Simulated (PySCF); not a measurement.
`C([Se]C)(C)=C=CF`, C5H7FSe

Molfile (atoms numbered from 1):
```
C5H7FSe
     RDKit          3D

 14 13  0  0  0  0  0  0  0  0999 V2000
    2.2734    0.2381    0.2921 C   0  0  0  0  0  0  0  0  0  0  0  0
    1.3137   -1.3628   -0.2106 Se  0  0  0  0  0  2  0  0  0  0  0  0
   -0.4584   -0.6446   -0.2041 C   0  0  0  0  0  0  0  0  0  0  0  0
   -1.5075   -1.6301   -0.6308 C   0  0  0  0  0  0  0  0  0  0  0  0
   -0.6988    0.6007    0.1332 C   0  0  0  0  0  0  0  0  0  0  0  0
   -0.9292    1.8314    0.5128 C   0  0  0  0  0  0  0  0  0  0  0  0
   -0.9282    2.8767   -0.3260 F   0  0  0  0  0  0  0  0  0  0  0  0
    1.9669    0.5671    1.2934 H   0  0  0  0  0  0  0  0  0  0  0  0
    2.0829    1.0351   -0.4393 H   0  0  0  0  0  0  0  0  0  0  0  0
    3.3405   -0.0214    0.2950 H   0  0  0  0  0  0  0  0  0  0  0  0
   -1.3497   -1.9281   -1.6795 H   0  0  0  0  0  0  0  0  0  0  0  0
   -2.5107   -1.1944   -0.5361 H   0  0  0  0  0  0  0  0  0  0  0  0
   -1.4568   -2.5422   -0.0154 H   0  0  0  0  0  0  0  0  0  0  0  0
   -1.1500    2.1315    1.5433 H   0  0  0  0  0  0  0  0  0  0  0  0
  1  2  1  0
  2  3  1  0
  3  4  1  0
  3  5  2  0
  5  6  2  0
  6  7  1  0
  1  8  1  0
  1  9  1  0
  1 10  1  0
  4 11  1  0
  4 12  1  0
  4 13  1  0
  6 14  1  0
M  END
```

Level of theory: quadratic response CAM-B3LYP/aug-cc-pVDZ first hyperpolarisability, Taylor convention, gas phase (PySCF). Geometry: PBE0-D3(BJ)/def2-SVP.

The calculation is non-relativistic, which matters for the atoms heavier than Zn.

Problem. Give the tensor of the second harmonic β(−2ω;ω,ω) at 1064 nm in the axes of these coordinates.

Solution. In au, Taylor convention; rows are the first index (the induced dipole):
|  | xx | yy | zz | xy | xz | yz |
| --- | --- | --- | --- | --- | --- | --- |
| x | +85.1 | +2.1 | -50.4 | -25.8 | -11.3 | +10.3 |
| y | -30.1 | +173.6 | +113.1 | +9.4 | +10.4 | -73.8 |
| z | -11.7 | -71.9 | +69.8 | +10.6 | -47.6 | +108.6 |

Norm of βᵢ = ⅓ Σⱼ (βᵢⱼⱼ + βⱼᵢⱼ + βⱼⱼᵢ): 260.5 au, hyper-Rayleigh value 123.2 au.

The PySCF run behind this (14 atoms in its input) needed 39 s of wall time on one thread of AMD EPYC 7R13, with a peak memory of 1.2 GiB. The host was shared with other jobs, which can slow a run.
